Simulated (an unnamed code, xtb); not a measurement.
Isomers of C4H13B2N in order of energy

8 gas-phase structures of C4H13B2N, from a drawn sample of its isomers (lower ones may exist). Each was relaxed with GFN2-xTB; where two conformers were screened, the lower at r2SCAN-D4/def2-SVP is listed:

A. `BNBCC(C)C`, a singlet
B. `BCBN(C)CC`, a singlet
C. `CBNBC(C)C`, a singlet
D. `BN(BCC)CC`, a singlet
E. `BNBC(C)(C)C`, a singlet
F. `BCBNC(C)C`, a singlet
G. `BN(B)C(C)(C)C`, a singlet
H. `BN(BC)C(C)C`, a singlet

Task: Make a reasoned guess at their ranking by r2SCAN-D4/def2-SVP single-point energy.

Result: Calculated order at r2SCAN-D4/def2-SVP: C (0.0), A (43.2), E (52.0), H (65.7), D (83.6), G (121.9), F (139.0), B (173.7) kJ/mol.

Energies above the lowest of each column, in kJ/mol; the last columns are at B3LYP/def2-SVP geometries and were run for some of them only (a dash: not run or not comparable):

| structure | GFN2-xTB | HF/STO-3G | r2SCAN-D4/def2-SVP | B3LYP/def2-SVP | CCSD(T)/def2-SVP + ΔMP2/def2-TZVPP |
| --- | --- | --- | --- | --- | --- |
| C | 24.8 | 0.0 | 0.0 | 0.0 | 0.0 |
| A | 6.5 | 37.8 | 43.2 | 43.3 | 37.9 |
| E | 13.9 | 47.7 | 52.0 | 55.1 | 40.2 |
| H | 8.8 | 48.4 | 65.7 | 67.4 | – |
| D | 23.5 | 56.4 | 83.6 | 78.1 | – |
| G | 0.0 | 101.8 | 121.9 | – | – |
| F | 95.7 | 156.6 | 139.0 | – | – |
| B | 106.4 | 179.4 | 173.7 | – | – |

CCSD(T)/def2-SVP + ΔMP2/def2-TZVPP puts C lowest of those it was run on; GFN2-xTB picks G. Flexible structures stand in one conformer each, not always the lowest. Frequencies (GFN2-xTB) were run for A, C, E alone. ΔMP2 is the change of the MP2 energy from the smaller to the larger basis.

Over these structures GFN2-xTB departs from r2SCAN-D4/def2-SVP by 26.6 kJ/mol on average once a common shift is removed. The r2SCAN-D4/def2-SVP energy: about 4.2 s on a shared host. (unnamed code, xtb 6.7.1.)

Hardware for the timed runs behind this: 2 threads of Arm Neoverse V2. The machines were shared, and the unnamed code was a development build.
